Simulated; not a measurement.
Program: an electronic-structure code.

Input:

```yaml
crystal:
  periodic: [false, false, false]
  atoms:
    - { symbol: Si, position_ang: [0.121679, 0.003394, -0.049297] }
    - { symbol: Cl, position_ang: [0.301607, -0.110998, 2.045355] }
    - { symbol: H, position_ang: [1.534884, 0.103779, -0.535016] }
    - { symbol: "N", position_ang: [-0.682302, 1.375813, -0.70936] }
    - { symbol: H, position_ang: [-1.665978, 1.524421, -0.480387] }
    - { symbol: H, position_ang: [-0.179573, 2.260614, -0.782368] }
    - { symbol: "N", position_ang: [-0.84806, -1.369133, -0.440929] }
    - { symbol: H, position_ang: [-0.750358, -2.225696, 0.101996] }
    - { symbol: H, position_ang: [-1.047201, -1.562195, -1.422495] }
basis:
  gaussian: { orbitals: "6-31G*" }
hamiltonian:
  xc: pbe
  dispersion: d4
neb:
  order_check: false
  images: 7
  f_tol: 0.05
  max_iterations: 8
  optimiser: lbfgs
  climbing: true
  final_atoms:
    - { symbol: H, position_ang: [-0.77629982, -2.30638371, -0.56076241] }
    - { symbol: H, position_ang: [-1.86594501, -1.3298166, -1.41220219] }
    - { symbol: "N", position_ang: [-1.05316602, -1.35310873, -0.79219347] }
    - { symbol: H, position_ang: [-0.69065752, 2.29509695, -0.58896929] }
    - { symbol: H, position_ang: [-1.81539232, 1.34923312, -1.42935383] }
    - { symbol: "N", position_ang: [-1.00259849, 1.34999089, -0.80895785] }
    - { symbol: H, position_ang: [1.5643743, -0.00580223, 1.29377751] }
    - { symbol: Cl, position_ang: [2.5946931, 0.01425908, 2.16993849] }
    - { symbol: Si, position_ang: [-0.17031021, -0.01346976, -0.14377796] }
  initial_path: idpp
```

Command:

```bash
$ dft run input.yaml --threads 1 --pin off --max-ram 2048MiB --backend cpu --events-out ev --progress --plain --runs-dir out
```

Problem. What does the program answer?

Solution. The program refused the input.

```
Error: 8 input errors — fix all and re-run
  1. invalid value for `neb.final_atoms`: atom 0 is H but atom 0 of crystal.atoms is Si — the final endpoint must list the same atoms in the same order
  2. invalid value for `neb.final_atoms`: atom 1 is H but atom 1 of crystal.atoms is Cl — the final endpoint must list the same atoms in the same order
  3. invalid value for `neb.final_atoms`: atom 2 is N but atom 2 of crystal.atoms is H — the final endpoint must list the same atoms in the same order
  4. invalid value for `neb.final_atoms`: atom 3 is H but atom 3 of crystal.atoms is N — the final endpoint must list the same atoms in the same order
  5. invalid value for `neb.final_atoms`: atom 5 is N but atom 5 of crystal.atoms is H — the final endpoint must list the same atoms in the same order
  6. invalid value for `neb.final_atoms`: atom 6 is H but atom 6 of crystal.atoms is N — the final endpoint must list the same atoms in the same order
  7. invalid value for `neb.final_atoms`: atom 7 is Cl but atom 7 of crystal.atoms is H — the final endpoint must list the same atoms in the same order
  8. invalid value for `neb.final_atoms`: atom 8 is Si but atom 8 of crystal.atoms is H — the final endpoint must list the same atoms in the same order
```

Timing: the PBE-D4/6-31G* path search behind this (9 atoms in its input) lasted 0.03 s of wall time on one thread of Arm Neoverse V1. The host was shared, and the program was a development build.
